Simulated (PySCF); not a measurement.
The aim was a calculation of C3H11ClSi2 (SMILES C[Si](C)(C)[SiH2]Cl), singlet, geometry from GFN2-xTB with CASSCF(6,4)/STO-3G (PySCF).

The PySCF input:
```python
from pyscf import gto, scf, mcscf
import numpy

mol = gto.Mole()
mol.atom = '''
    Si    1.185953   -0.189093   -0.789788
    Cl    2.303250   -0.778680    0.803873
    Si   -0.993727    0.295108   -0.114988
    C    -2.021336    0.820473   -1.636730
    C    -1.830880   -1.229849    0.679893
    C    -1.027146    1.724266    1.155718
    H     1.310377   -1.282390   -1.759386
    H     1.924712    0.938006   -1.368372
    H    -2.057510    0.032197   -2.382597
    H    -3.045211    1.055482   -1.361385
    H    -1.602082    1.701244   -2.113682
    H    -1.893360   -2.057047   -0.021722
    H    -2.841224   -1.007070    1.012622
    H    -1.271252   -1.577143    1.543831
    H    -0.614790    2.637141    0.734882
    H    -2.038469    1.945356    1.486601
    H    -0.441437    1.478244    2.036947
'''
mol.basis = 'sto-3g'
mol.charge = 0
mol.spin = 0
mol.verbose = 4
mol.build()

mf = scf.RHF(mol)
mf.kernel()
mc = mcscf.CASSCF(mf, 6, 4)
mc.fix_spin_(ss=0.0)
mc.kernel()
occ = numpy.linalg.eigvalsh(mc.fcisolver.make_rdm1(mc.ci, mc.ncas, mc.nelecas))[::-1]
ss = mc.fcisolver.spin_square(mc.ci, mc.ncas, mc.nelecas)[0]
print('natural occupations', occ.round(4), ' <S^2>', round(ss, 4))
```

Output, abridged:

```
PySCF version 2.14.0

[INPUT] verbose = 4
[INPUT] num. atoms = 17
[INPUT] num. electrons = 74
[INPUT] charge = 0
[INPUT] spin (= nelec alpha-beta = 2S) = 0
[INPUT] symmetry False subgroup None
[INPUT] Mole.unit = angstrom
[INPUT] Symbol           X                Y                Z      unit          X                Y                Z       unit  Magmom
[...]
nuclear repulsion = 441.628315080239
number of shells = 35
number of NR pGTOs = 159
number of NR cGTOs = 53
basis = sto-3g
ecp = {}

******** <class 'pyscf.scf.hf.RHF'> ********
method = RHF
initial guess = minao
damping factor = 0
level_shift factor = 0
DIIS = <class 'pyscf.scf.diis.CDIIS'>
diis_start_cycle = 1
diis_space = 8
diis_damp = 0
SCF conv_tol = 1e-09
SCF conv_tol_grad = None
SCF max_cycles = 50
direct_scf = True
direct_scf_tol = 1e-13
Set gradient conv threshold to 3.16228e-05
Initial guess from minao.
init E= -1144.19495278909
[...]
cycle= 1 E= -1144.50547519865  delta_E= -0.311  |g|= 0.274  |ddm|= 4.48
[...]
cycle= 2 E= -1144.54288910377  delta_E= -0.0374  |g|= 0.0607  |ddm|= 0.623
[...]
cycle= 3 E= -1144.54480582905  delta_E= -0.00192  |g|= 0.0161  |ddm|= 0.136
[...]
cycle= 4 E= -1144.54493727212  delta_E= -0.000131  |g|= 0.0019  |ddm|= 0.0402
[...]
cycle= 5 E= -1144.54493961022  delta_E= -2.34e-06  |g|= 0.000464  |ddm|= 0.00504
[...]
cycle= 6 E= -1144.5449397675  delta_E= -1.57e-07  |g|= 9.35e-05  |ddm|= 0.00137
[...]
cycle= 7 E= -1144.54493977502  delta_E= -7.52e-09  |g|= 1.23e-05  |ddm|= 0.000339
[...]
cycle= 8 E= -1144.54493977512  delta_E= -1.04e-10  |g|= 2.74e-06  |ddm|= 3.82e-05
[...]
Extra cycle  E= -1144.54493977513  delta_E= -8.64e-12  |g|= 8.56e-07  |ddm|= 6.16e-06
converged SCF energy = -1144.54493977513

******** <class 'pyscf.mcscf.mc1step.CASSCF'> ********
CAS (2e+2e, 6o), ncore = 35, nvir = 12
max_cycle_macro = 50
max_cycle_micro = 4
conv_tol = 1e-07
conv_tol_grad = None
orbital rotation max_stepsize = 0.02
orbital rotation threshold for CI restart = 0.01
augmented hessian ah_max_cycle = 30
augmented hessian ah_conv_tol = 1e-12
augmented hessian ah_linear dependence = 1e-14
augmented hessian ah_level shift = 1e-08
augmented hessian ah_start_tol = 2.5
augmented hessian ah_start_cycle = 3
augmented hessian ah_grad_trust_region = 3
kf_trust_region = 3
kf_interval = 4
ci_response_space = 4
ci_grad_trust_region = 3
with_dep4 0
natorb = False
canonicalization = True
sorting_mo_energy = False
ao2mo_level = 2
internal_rotation = False
[...]
CASCI E = -1144.54826965325  S^2 = 0.0000000
[...]
macro iter   4 ( 21 JK    4 micro), CASSCF E = -1144.55830001758  dE = -1.76970281e-03  S^2 = 0.0000000
               |grad[o]|=0.00371  |grad[c]|=0.00885  |ddm|=0.0258  |maxRot[o]|=0.256
macro iter   5 ( 21 JK    4 micro), CASSCF E = -1144.56412423839  dE = -5.82422081e-03  S^2 = 0.0000000
               |grad[o]|=0.00599  |grad[c]|=0.00627  |ddm|=0.0153  |maxRot[o]|=0.255
macro iter   6 ( 21 JK    4 micro), CASSCF E = -1144.57015869574  dE = -6.03445735e-03  S^2 = 0.0000000
               |grad[o]|=0.0113  |grad[c]|=0.00802  |ddm|=0.00908  |maxRot[o]|=0.205
macro iter   7 ( 21 JK    4 micro), CASSCF E = -1144.57192726477  dE = -1.76856903e-03  S^2 = 0.0000000
               |grad[o]|=0.00909  |grad[c]|=0.00431  |ddm|=0.00464  |maxRot[o]|=0.263
macro iter   8 ( 21 JK    4 micro), CASSCF E = -1144.57294485523  dE = -1.01759046e-03  S^2 = 0.0000000
               |grad[o]|=0.00612  |grad[c]|=0.00307  |ddm|=0.00256  |maxRot[o]|=0.311
macro iter   9 ( 21 JK    4 micro), CASSCF E = -1144.57348039299  dE = -5.35537758e-04  S^2 = 0.0000000
               |grad[o]|=0.00388  |grad[c]|=0.00213  |ddm|=0.000857  |maxRot[o]|=0.312
macro iter  10 ( 13 JK    4 micro), CASSCF E = -1144.57358489595  dE = -1.04502958e-04  S^2 = 0.0000000
               |grad[o]|=0.00203  |grad[c]|=0.00169  |ddm|=0.000368  |maxRot[o]|=0.129
macro iter  11 (  8 JK    2 micro), CASSCF E = -1144.57364127020  dE = -5.63742556e-05  S^2 = 0.0000000
               |grad[o]|=0.00128  |grad[c]|=0.000569  |ddm|=0.000158  |maxRot[o]|=0.0197
macro iter  12 (  7 JK    2 micro), CASSCF E = -1144.57364912181  dE = -7.85160546e-06  S^2 = 0.0000000
               |grad[o]|=0.000449  |grad[c]|=0.000166  |ddm|=9.81e-05  |maxRot[o]|=0.00782
macro iter  13 (  3 JK    1 micro), CASSCF E = -1144.57364947640  dE = -3.54591521e-07  S^2 = 0.0000000
               |grad[o]|=0.000101  |grad[c]|=0.000114  |ddm|=2.78e-05  |maxRot[o]|=0.00235
macro iter  14 (  3 JK    1 micro), CASSCF E = -1144.57364948951  dE = -1.31115030e-08  S^2 = 0.0000000
               |grad[o]|=3.36e-05  |grad[c]|=4.83e-05  |ddm|=1.12e-05  |maxRot[o]|=0.000951
1-step CASSCF converged in  14 macro (223 JK  46 micro) steps
CASSCF canonicalization
Density matrix diagonal elements [1.97515676 1.97683669 0.01468    0.00957777 0.02081698 0.00293181]
CASSCF energy = -1144.57364948951
CASCI E = -1144.57364948951  E(CI) = -3.98466836045941  S^2 = 0.0000000
natural occupations [1.9793e+00 1.9728e+00 2.6600e-02 1.8700e-02 1.8000e-03 8.0000e-04]  <S^2> 0.0
```

### Question
Diagnose this run.

### Answer
The numbers of orbitals and electrons are swapped; PySCF takes orbitals first. The run ends without an error, but with the wrong result: -1144.57365 Eh against -1144.55544 Eh for the correct input (-11.43 kcal/mol). Mend: CASSCF(mf, 4, 6).
```diff
 mf.kernel()
-mc = mcscf.CASSCF(mf, 6, 4)
+mc = mcscf.CASSCF(mf, 4, 6)
 mc.fix_spin_(ss=0.0)
```
